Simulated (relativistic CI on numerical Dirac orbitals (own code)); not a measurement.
## Slater and spin-orbit integrals, Lv¹⁰⁹⁺

Computed by Dirac-Coulomb-Breit CI, separate exchange-only KLI orbitals for each configuration, QED by a radiative potential, unscaled Slater integrals (own radial code, finite nucleus).

Slater integrals F^k, G^k are unscaled and averaged over j, outside the closed core 1s2; ζ comes from projecting the Hamiltonian with its Breit term on Σ l·s of the shell.

- 2s2 2p3: F^2(2p,2p) = 2.3612e+06, ζ(2p) = 7.4271e+07 cm⁻¹; <r>(2p) = 0.03687, <r^2>(2p) = 0.001734 (bohr units).
- 2s 2p4: F^2(2p,2p) = 2.3607e+06, G^1(2s,2p) = 2.7865e+06, ζ(2p) = 7.4311e+07 cm⁻¹; <r>(2s) = 0.03671, <r^2>(2s) = 0.001671, <r>(2p) = 0.03688, <r^2>(2p) = 0.001735 (bohr units).
- 2p5: ζ(2p) = 7.4352e+07 cm⁻¹; <r>(2p) = 0.0369, <r^2>(2p) = 0.001737 (bohr units).

Averages of the first 10 configurations, taken without configuration mixing, which lowers the lowest level and can move excited configurations by several eV; other configurations of the list can lie among them:

| Configuration | Parity | States | Average energy above the lowest level (eV) |
| --- | --- | --- | --- |
| 2s2 2p3 | odd | 20 | 13740.9 |
| 2s 2p4 | even | 30 | 23552.2 |
| 2p5 | odd | 6 | 33488.3 |
| 2s2 2p2 3s | even | 30 | 38391.4 |
| 2s2 2p2 3p | odd | 90 | 41266.7 |
| 2s2 2p2 3d | even | 150 | 43229.5 |
| 2p4 3s | even | 30 | 58080.5 |
| 2s 2p3 3s | odd | 80 | 48173.3 |
| 2p4 3p | odd | 90 | 60922.6 |
| 2s2 2p2 4s | even | 30 | 49551.0 |

Cost: a run of the calculation behind this took 0.46 s of wall time on one thread (processor not recorded).
